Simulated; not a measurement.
Species: No2+. Configuration: [Hg] 5f14 6p5 6d1 (not the ground configuration).

All-electron calculation, scalar-relativistic Kohn-Sham, BLYP, spin-polarised, spherical densities, point nucleus; open shells are filled with parallel spins first (spin-orbit coupling, left out, can overturn this in heavy ions). Program: a radial shooting solver on a logarithmic mesh with Libxc functionals.

Energy parts (hartree):
total: -36592.2012
kinetic: 45548.0638
electron-nucleus: -94911.7252
Hartree: 13344.5897
exchange-correlation: -573.1294

Orbitals (lengths in bohr, moments of r in powers of bohr; r(90%) holds 90 % of the orbital's charge):
orbital  occ.  eigenvalue (hartree)  r(90%)      <r>      <r^2>
1s up       1             -5530.982  0.0217  0.01157  0.0001914
1s down     1             -5530.980  0.0217  0.01157  0.0001914
2s up       1             -1078.072  0.0763  0.04856   0.002822
2s down     1             -1078.070  0.0763  0.04856   0.002822
2p up       3             -855.3125  0.0770  0.04691   0.002706
2p down     3             -855.3106  0.0770  0.04691   0.002706
3s up       1             -281.1469   0.185   0.1258    0.01817
3s down     1             -281.1460   0.185   0.1258    0.01817
3p up       3             -220.8241   0.199   0.1329    0.02052
3p down     3             -220.8232   0.199   0.1329    0.02052
3d up       5             -177.3295   0.188   0.1216    0.01727
3d down     5             -177.3284   0.188   0.1216    0.01727
4s up       1             -76.10870   0.385   0.2698    0.08213
4s down     1             -76.10681   0.385   0.2698    0.08213
4p up       3             -56.53422   0.427   0.2960    0.09942
4p down     3             -56.53228   0.427   0.2960    0.09941
4d up       5             -39.95922   0.450   0.3057     0.1073
4d down     5             -39.95710   0.450   0.3057     0.1073
4f up       7             -23.41059   0.451   0.2946     0.1006
4f down     7             -23.40866   0.451   0.2945     0.1006
5s up       1             -18.08541   0.767   0.5445     0.3315
5s down     1             -18.08146   0.767   0.5446     0.3315
5p up       3             -11.77843   0.882   0.6213     0.4333
5p down     3             -11.77520   0.882   0.6212     0.4332
5d up       5              -6.05289    1.04   0.7164     0.5830
5d down     5              -6.04843    1.04   0.7159     0.5821
6s up       1              -3.03210    1.71    1.200      1.611
6s down     1              -3.00445    1.70    1.197      1.602
6p up       3              -1.60500    2.23    1.538      2.665
6p down     2              -1.56660    2.23    1.536      2.661
5f up       7              -0.88257    1.67    1.039      1.326
5f down     7              -0.86588    1.65    1.031      1.304
6d up       1              -0.54568    3.82    2.506      7.263
6d down     0              -0.51335    3.94    2.571      7.680

The highest occupied level is 6d up at -14.849 eV. Summed over all electrons, <r^2> = 54.89 bohr^2, which gives a Langevin (diamagnetic) susceptibility term of -43.5 x 10^-6 cm^3/mol. The density falls to 0.001 e/bohr^3 at r = 3.78 bohr. Spin moment in Bohr magnetons: 2.

Run time: the calculation behind this needed 0.53 s of wall time on one thread (processor not recorded).
